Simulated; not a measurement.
## Molecular dynamics of Ca18H2C

Input:

```yaml
accuracy: low
crystal:
  lattice:
    - [7.891312, 0.0, 0.0]
    - [5.918484, 10.251115, 0.0]
    - [0.0, 0.0, 20.443229]
  atoms:
    - { symbol: Ca, position: [0.1666667, 0.1111111, 0.048916] }
    - { symbol: Ca, position: [0.6666667, 0.1111111, 0.048916] }
    - { symbol: Ca, position: [0.1666667, 0.4444444, 0.048916] }
    - { symbol: Ca, position: [0.6666667, 0.4444444, 0.048916] }
    - { symbol: Ca, position: [0.1666667, 0.7777778, 0.048916] }
    - { symbol: Ca, position: [0.6666667, 0.7777778, 0.048916] }
    - { symbol: Ca, position: [-0.1666667, 0.2222222, 0.2065043] }
    - { symbol: Ca, position: [0.3333333, 0.2222222, 0.2065043] }
    - { symbol: Ca, position: [-0.1666667, 0.5555556, 0.2065043] }
    - { symbol: Ca, position: [0.3333333, 0.5555556, 0.2065043] }
    - { symbol: Ca, position: [-0.1666667, 0.8888889, 0.2065043] }
    - { symbol: Ca, position: [0.3333333, 0.8888889, 0.2065043] }
    - { symbol: Ca, position: [0.0, 0.0, 0.3640926] }
    - { symbol: Ca, position: [0.5, 0.0, 0.3640926] }
    - { symbol: Ca, position: [0.0, 0.3333333, 0.3640926] }
    - { symbol: Ca, position: [0.5, 0.3333333, 0.3640926] }
    - { symbol: Ca, position: [0.0, 0.6666667, 0.3640926] }
    - { symbol: Ca, position: [0.5, 0.6666667, 0.3640926] }
    - { symbol: C, position: [0.341566, 0.2232953, 0.5407078] }
    - { symbol: H, position: [0.2102449, 0.261359, 0.5700574] }
    - { symbol: H, position: [0.4728871, 0.1852316, 0.5700574] }
basis:
  ecutwfc: 420.0
kpoints:
  mp_grid: { grid: [2, 2, 1] }
hamiltonian:
  xc: pbe
  dispersion: d3bj
scf:
  occupations: { method: fermi_dirac, width: 0.05 }
  lower_state_search: "off"
md:
  timestep: 0.5
  n_steps: 500
  ensemble: nve
  initial_velocities: zero
  seed: 867725
  initial_site_velocities:
    - { site: 18, velocity: [0.007539, 0.0, -0.008985] }
    - { site: 19, velocity: [0.007539, 0.0, -0.008985] }
    - { site: 20, velocity: [0.007539, 0.0, -0.008985] }
  constraints: [{ sites: [0, 1, 2, 3, 4, 5] }]
```

Command:

```bash
$ dft run input.yaml --threads 4 --pin off --max-ram 10240MiB --backend cpu --events-out ev --progress --plain --runs-dir out
```

It starts from an unrelaxed structure (largest force component 2.05 eV/Å).

Output, in part (step lines):

```
md step     0: t =     0.00 fs  T =    51.6 K  F+E_penalty+E_count = -32981.30287481 eV  E_kin = 0.099997 eV  conserved = -32981.20287781 eV  (19 SCF iters)
md step     1: t =     0.50 fs  T =    54.7 K  F+E_penalty+E_count = -32981.30896763 eV  E_kin = 0.106058 eV  conserved = -32981.20290972 eV  (8 SCF iters)
md step     2: t =     1.00 fs  T =    59.3 K  F+E_penalty+E_count = -32981.31804110 eV  E_kin = 0.115049 eV  conserved = -32981.20299210 eV  (9 SCF iters)
md step     3: t =     1.50 fs  T =    64.8 K  F+E_penalty+E_count = -32981.32880520 eV  E_kin = 0.125711 eV  conserved = -32981.20309458 eV  (9 SCF iters)
md step     4: t =     2.00 fs  T =    70.4 K  F+E_penalty+E_count = -32981.33963554 eV  E_kin = 0.136452 eV  conserved = -32981.20318307 eV  (10 SCF iters)
md step     5: t =     2.50 fs  T =    75.2 K  F+E_penalty+E_count = -32981.34911003 eV  E_kin = 0.145878 eV  conserved = -32981.20323229 eV  (3 SCF iters)
md step     6: t =     3.00 fs  T =    79.0 K  F+E_penalty+E_count = -32981.35641690 eV  E_kin = 0.153184 eV  conserved = -32981.20323252 eV  (3 SCF iters)
md step     7: t =     3.50 fs  T =    81.7 K  F+E_penalty+E_count = -32981.36151535 eV  E_kin = 0.158325 eV  conserved = -32981.20319026 eV  (4 SCF iters)
[... lines left out ...]
```

The steps, from the saved trajectory:

```tsv
time (fs)	T (K)	potential energy less start (eV)	conserved less start (meV/atom)
0	52	0.000	0.00
8	116	-0.125	-0.02
16	187	-0.264	-0.01
24	315	-0.511	0.00
32	524	-0.917	-0.01
40	818	-1.485	0.00
48	1273	-2.368	-0.01
56	1714	-3.224	-0.03
64	1637	-3.074	-0.01
72	1478	-2.766	-0.01
80	1398	-2.612	-0.04
88	852	-1.552	0.00
96	1108	-2.049	-0.03
104	1576	-2.957	-0.04
112	1572	-2.948	-0.01
120	1351	-2.520	-0.02
128	1147	-2.124	-0.03
136	933	-1.709	0.00
144	772	-1.397	-0.01
152	645	-1.151	-0.02
160	635	-1.131	0.00
168	803	-1.457	-0.01
176	995	-1.830	-0.01
184	1109	-2.052	-0.02
192	1025	-1.888	-0.02
200	763	-1.379	0.00
208	808	-1.468	-0.01
216	929	-1.702	-0.04
224	787	-1.427	-0.03
232	660	-1.180	0.00
240	778	-1.409	0.00
248	936	-1.715	-0.02
```

All steps were run. The conserved energy stayed within 0.069 meV per atom of its start (net change -0.03 meV per atom), so the integration is sound. A run of 0.25 ps of so small a system gives no equilibrium averages. Limits of this set-up: coarse k mesh, slab without dipole correction, a typed lattice constant that wasn't relaxed here, low accuracy level.

Mean squared displacements from the first frame to the last: Ca 0.37 Å², C 21.01 Å², H 20.20 Å².

Last frame:

```xyz
21
Lattice="7.8913 0.0000 0.0000 5.9185 10.2511 0.0000 0.0000 0.0000 20.4432" Properties=species:S:1:pos:R:3
Ca 1.973 1.139 1.000
Ca 5.918 1.139 1.000
Ca 3.946 4.556 1.000
Ca 7.891 4.556 1.000
Ca 5.918 7.973 1.000
Ca 9.864 7.973 1.000
Ca 0.223 2.358 3.716
Ca 3.789 1.893 4.906
Ca 2.011 5.940 3.849
Ca 6.016 5.713 3.616
Ca 4.139 9.045 3.718
Ca 7.841 9.179 3.770
Ca -0.202 0.382 6.867
Ca 4.104 -0.995 6.843
Ca 1.827 3.893 6.989
Ca 6.012 3.720 6.732
Ca 4.237 6.427 6.777
Ca 7.360 7.292 6.796
C 5.592 1.220 6.884
H 4.728 1.904 7.075
H 5.589 0.645 7.864
```

The run took 18 min on 4 threads of AMD EPYC 9R45 (Zen 5), with other jobs on the host, peak memory 3.9 GiB.
